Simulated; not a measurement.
All-electron atom: Np LVII in [Kr] 4d1.

All-electron calculation, Dirac Kohn-Sham, BLYP, spin-unpolarised, spherical densities, finite nucleus; open shells fill j = l - 1/2 first; Fermi nuclear charge, rms radius 5.7436 fm. Program: a radial shooting solver on a logarithmic mesh with Libxc functionals.

Energy parts (hartree):
part                       energy
total                 -26419.0555
kinetic                33037.4941
electron-nucleus      -63932.6952
Hartree                 4838.8775
exchange-correlation    -362.7320

Orbitals (lengths in bohr, moments of r in powers of bohr; <r^-3> diverges for s and p1/2; r(90%) holds 90 % of the orbital's charge):
1s1/2: occ. 2; eigenvalue (hartree) -4478.851; <r^2> 0.0002542; <r> 0.01344; r(90%) 0.0249; small-component weight 1.30e-01
2s1/2: occ. 2; eigenvalue (hartree) -933.1411; <r^2> 0.003729; <r> 0.05556; r(90%) 0.0880; small-component weight 3.09e-02
2p1/2: occ. 2; eigenvalue (hartree) -905.3282; <r^2> 0.002560; <r> 0.04490; r(90%) 0.0761; small-component weight 3.11e-02
2p3/2: occ. 4; eigenvalue (hartree) -756.6519; <r^2> 0.003717; <r^-3> 36840; <r> 0.05523; r(90%) 0.0898; small-component weight 2.62e-02
3s1/2: occ. 2; eigenvalue (hartree) -317.6010; <r^2> 0.02354; <r> 0.1430; r(90%) 0.211; small-component weight 1.09e-02
3p1/2: occ. 2; eigenvalue (hartree) -305.1518; <r^2> 0.02104; <r> 0.1340; r(90%) 0.203; small-component weight 1.09e-02
3p3/2: occ. 4; eigenvalue (hartree) -269.6776; <r^2> 0.02668; <r^-3> 9535; <r> 0.1516; r(90%) 0.226; small-component weight 9.48e-03
3d3/2: occ. 4; eigenvalue (hartree) -250.3297; <r^2> 0.01985; <r^-3> 1700; <r> 0.1304; r(90%) 0.202; small-component weight 9.31e-03
3d5/2: occ. 6; eigenvalue (hartree) -243.0867; <r^2> 0.02133; <r^-3> 1302; <r> 0.1355; r(90%) 0.208; small-component weight 8.97e-03
4s1/2: occ. 2; eigenvalue (hartree) -150.1131; <r^2> 0.09301; <r> 0.2871; r(90%) 0.407; small-component weight 4.85e-03
4p1/2: occ. 2; eigenvalue (hartree) -144.5510; <r^2> 0.09039; <r> 0.2819; r(90%) 0.404; small-component weight 4.77e-03
4p3/2: occ. 4; eigenvalue (hartree) -132.6689; <r^2> 0.1073; <r^-3> 3322; <r> 0.3075; r(90%) 0.439; small-component weight 4.32e-03
4d3/2: occ. 1; eigenvalue (hartree) -124.2104; <r^2> 0.09893; <r^-3> 592.1; <r> 0.2937; r(90%) 0.428; small-component weight 4.15e-03
4d5/2: occ. 0; eigenvalue (hartree) -121.7684; <r^2> 0.1035; <r^-3> 447.0; <r> 0.3006; r(90%) 0.437; small-component weight 4.04e-03

The highest occupied level is 4d3/2 at -3379.9 eV. The density falls to 0.001 e/bohr^3 at r = 0.80 bohr. For comparison, the ionisation energy in NIST's Atomic Spectra Database is 3413 eV (theoretical). In exact Kohn-Sham theory the highest level is minus the ionisation energy; the functional's error, spin-orbit coupling or QED terms that a run lacks, the filling of open shells and the uncertainty of a tabulated value can all part the two.

Beside tabulated values, note that spin-unpolarised runs miss the spin-polarisation part of the exchange energy of open shells.

The run behind this needed 0.1 s (wall time) on one thread (processor not recorded).
